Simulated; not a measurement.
Es XLI, configuration [Kr] 4d10 4f13.

Method: scalar-relativistic Kohn-Sham, PBEsol, spin-unpolarised, spherical densities, point nucleus; computed with a radial shooting solver on a logarithmic mesh with Libxc functionals.

Energy parts (eV):
| part | energy |
|---|---|
| total | -897204.78 |
| kinetic | 1100314.34 |
| electron-nucleus | -2223473.88 |
| Hartree | 238885.88 |
| exchange-correlation | -12931.12 |

Orbitals (lengths in bohr, moments of r in powers of bohr; r(90%) holds 90 % of the orbital's charge):
| orbital | occ. | eigenvalue (eV) | r(90%) | <r^4> |
|---|---|---|---|---|
| 1s | 2 | -140792.7 | 0.0227 | 1.301e-07 |
| 2s | 2 | -28250.95 | 0.0801 | 0.00001714 |
| 2p | 6 | -23038.46 | 0.0798 | 0.00001703 |
| 3s | 2 | -8327.078 | 0.194 | 0.0005984 |
| 3p | 6 | -6903.644 | 0.206 | 0.0007596 |
| 3d | 10 | -5823.693 | 0.194 | 0.0005893 |
| 4s | 2 | -3177.346 | 0.399 | 0.01100 |
| 4p | 6 | -2704.284 | 0.435 | 0.01544 |
| 4d | 10 | -2286.955 | 0.453 | 0.01788 |
| 4f | 13 | -1871.721 | 0.444 | 0.01592 |

The highest occupied level is 4f at -1871.7 eV. Summed over all electrons, <r^2> = 3.556 bohr^2, which gives a Langevin (diamagnetic) susceptibility term of -2.82 x 10^-6 cm^3/mol.

Timing: the calculation behind this needed 0.13 s on one thread (processor not recorded).
